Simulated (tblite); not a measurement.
Compound: C₆H₁₃BO.
Geometry (GFN2-xTB, Å), atoms numbered from 1 in this order:
```
atom  x, y, z in Å
C1    -3.0190    0.0566    0.2019
O2    -1.8503   -0.0845    0.9625
C3    -0.6598   -0.2545    0.2025
C4    -0.2213    1.0341   -0.5081
B5     1.2933    1.0976   -0.9215
C6     2.3245    0.1328   -0.2357
C7     1.7008   -1.0985    0.4298
C8     0.4192   -0.7360    1.1723
H9    -3.1321   -0.7708   -0.5115
H10   -3.8487    0.0396    0.9069
H11   -3.0432    1.0030   -0.3512
H12   -0.8357   -1.0401   -0.5536
H13   -0.8903    1.2442   -1.3464
H14   -0.3739    1.8600    0.1983
H15    1.6540    1.9245   -1.6704
H16    3.1290   -0.1812   -0.9045
H17    2.8198    0.7324    0.5377
H18    2.4093   -1.5537    1.1258
H19    1.4686   -1.8417   -0.3370
H20    0.0350   -1.6020    1.7136
H21    0.6119    0.0551    1.8986
```

Computed with GFN2-xTB (tblite): harmonic, unscaled wavenumbers at the GFN2-xTB geometry, gas phase. The method is semi-empirical: single wavenumbers can be off by several per cent or more. Modes of hydrogen on boron can be 10 to 20 % off. One conformer, not necessarily the lowest.

Harmonic wavenumbers (cm⁻¹): 76.8, 100.6, 134.7, 196.6, 225.1, 280.2, 341.9, 431.3, 438.7, 472.9, 517.9, 627.9, 662.3, 805.0, 830.8, 848.1, 906.1, 922.6, 990.8, 1003.0, 1005.0, 1043.4, 1093.6, 1109.0, 1133.6, 1137.3, 1149.4, 1181.7, 1197.3, 1208.2, 1227.6, 1271.2, 1303.6, 1307.7, 1326.9, 1349.4, 1352.8, 1408.0, 1450.6, 1455.2, 1476.4, 1486.9, 1494.5, 1501.0, 2623.1, 2809.1, 2886.2, 2915.2, 2918.3, 2920.4, 2959.0, 2966.9, 2971.6, 2978.5, 2986.9, 2997.0, 3018.6.

A = 4128, B = 1343, C = 1087 MHz; mass 112.106 u (most abundant isotopes); point group C1, symmetry number 1.

Q: What is the zero-point energy?

A: ½Σν̃ = 39717 cm⁻¹ = 475.12 kJ/mol.

Q: Entropy at 350 K, 1 bar (ideal gas, RRHO, classical rotation)?

A: Translation 171.05, rotation 120.69, vibration 115.83: S = 407.6 J/(mol K).

Q: And Cp and H(350 K) − H(0)?

A: Cp = 174.12 J/(mol K), of which vibrations give 140.86 (their classical limit is 57 R = 473.9); H(350 K) − H(0) = 34.35 kJ/mol without the zero-point energy, 22.71 from vibrations.

Q: Which modes carry the vibrational entropy at 350 K?

A: 76.8 cm⁻¹: 17.93; 100.6 cm⁻¹: 15.72; 134.7 cm⁻¹: 13.33; 196.6 cm⁻¹: 10.31; 225.1 cm⁻¹: 9.25; 280.2 cm⁻¹: 7.58 J/(mol K); the other 51 give 41.71 together.

Q: What must be added to the electronic energy to get the Gibbs energy at 350 K and 1 bar?

A: ZPE + [H(350 K) − H(0)] − T·S = 475.12 + 34.35 − 142.65 = 366.82 kJ/mol.

Q: How do the functions run with temperature in this model?

A: 
```tsv
T (K)	S (J/(mol K))	Cp (J/(mol K))	H − H(0) (kJ/mol)	G − H(0) (kJ/mol)	ln q(vib)
150	304.0	86.8	8.68	-36.92	1.90
250	357.4	127.1	19.31	-70.05	3.96
298.15	381.7	149.4	25.96	-87.84	4.99
400	432.4	197.4	43.64	-129.30	7.26
600	528.1	275.6	91.39	-225.46	11.95
900	655.6	352.0	186.48	-403.53	19.06
```

q(vib) and H(0) count from the zero-point level.

Hindered rotation and anharmonicity are outside this model. Other conformers, if any are populated, would add a mixing term that is left out. The structure is chiral; the term R ln 2 for an equal mix with its mirror image is left out.

The GFN2-xTB harmonic vibrations run behind this (21 atoms in its input) took 0.79 s of wall time on one thread of Intel Xeon 6975P-C. The host was shared, so the time is rough.
